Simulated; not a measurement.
Effect of the nuclear size on neutral meitnerium, [Rn] 5f14 6d7 7s2. Method: Dirac Kohn-Sham, LDA (Slater exchange, Perdew-Wang correlation), spin-unpolarised, spherical densities, finite nucleus; open shells fill j = l - 1/2 first; Fermi nuclear charge, rms radius 6.02 fm; computed with a radial shooting solver on a logarithmic mesh with Libxc functionals. The rms radius is varied about that value; shifts are against it.

| rms radius (fm) | total energy shift (eV) | density at nucleus (e/bohr^3) | 1s1/2 shift (meV) | 2s1/2 shift (meV) | 6s1/2 shift (meV) | 6p1/2 shift (meV) | 7s1/2 shift (meV) | 6d5/2 shift (meV) | 7p1/2 (empty) shift (meV) |
|---|---|---|---|---|---|---|---|---|---|
| 5.4116 | -376 | 2.918e+07 | -136000 | -27900 | -127 | -12.5 | -11.7 | 5.21 | 0.966 |
| 5.6343 | -239 | 2.818e+07 | -86500 | -17800 | -80.5 | -7.96 | -7.42 | 3.31 | 0.613 |
| 6.0196 | 0 | 2.662e+07 | 0.000 | 0.000 | 0.000 | 0.000 | 0.000 | 0.000 | 0.000 |
| 6.5192 | 313 | 2.485e+07 | 113000 | 23200 | 105 | 10.5 | 9.70 | -4.34 | -0.801 |
| 7.386 | 865 | 2.23e+07 | 313000 | 64100 | 290 | 29.1 | 26.7 | -12.0 | -2.20 |

Slopes of the eigenvalues against <r^2> in GHz/fm^2, as finite differences over the two radii next to the reference (eigenvalue slopes, not the field-shift constants of lines): 1s1/2 4490000, 2s1/2 922000, 6s1/2 4180, 6p1/2 415, 7s1/2 385, 6d5/2 -172, 7p1/2 (empty) -31.8.

Timing: 5 timed runs behind this needed 0.25 s of wall time each, on one thread (processor not recorded).
